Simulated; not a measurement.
The numbers below are computed, except where a source is named.
Polarisability of the aluminium ion Al2+, [Ne] 3s1, at imaginary frequency. Code: a radial shooting solver on a logarithmic mesh with Libxc functionals. Model: scalar-relativistic Kohn-Sham, LDA (Slater exchange, Perdew-Wang correlation), spin-unpolarised, spherical densities, finite nucleus; Fermi nuclear charge, rms radius 3.061 fm. Response by self-consistent Sternheimer equations with the Hartree and adiabatic LDA kernel, the relativistic mass of each level held fixed and spin-orbit coupling left out.

| w (hartree) | alpha1(iw) (bohr^3) | alpha2(iw) (bohr^5) |
|---|---|---|
| 0.00266 | 11.98 | 38.03 |
| 0.0143 | 11.94 | 38.01 |
| 0.0360 | 11.77 | 37.85 |
| 0.0697 | 11.24 | 37.35 |
| 0.118 | 10.07 | 36.14 |
| 0.186 | 8.183 | 33.68 |
| 0.280 | 5.884 | 29.41 |
| 0.413 | 3.774 | 23.28 |
| 0.605 | 2.236 | 16.23 |
| 0.892 | 1.278 | 9.844 |
| 1.35 | 0.7319 | 5.222 |
| 2.12 | 0.4269 | 2.433 |
| 3.59 | 0.2395 | 0.9765 |
| 6.94 | 0.1062 | 0.3075 |
| 17.5 | 0.02498 | 0.05592 |

Static values: alpha1 = 11.98 bohr^3 (1.775 angstrom^3; uncoupled 15.11), alpha2 = 38.03 bohr^5, alpha3 = 230.7 bohr^7. C6 = 30.44, C8 = 632.2, triple-dipole C9 = 266.1 atomic units. One-pole (London) frequency 4 C6 / (3 alpha1^2) = 0.283 hartree, against 0.879 for minus the highest occupied eigenvalue.

The run behind this needed 0.21 s on one thread (processor not recorded).
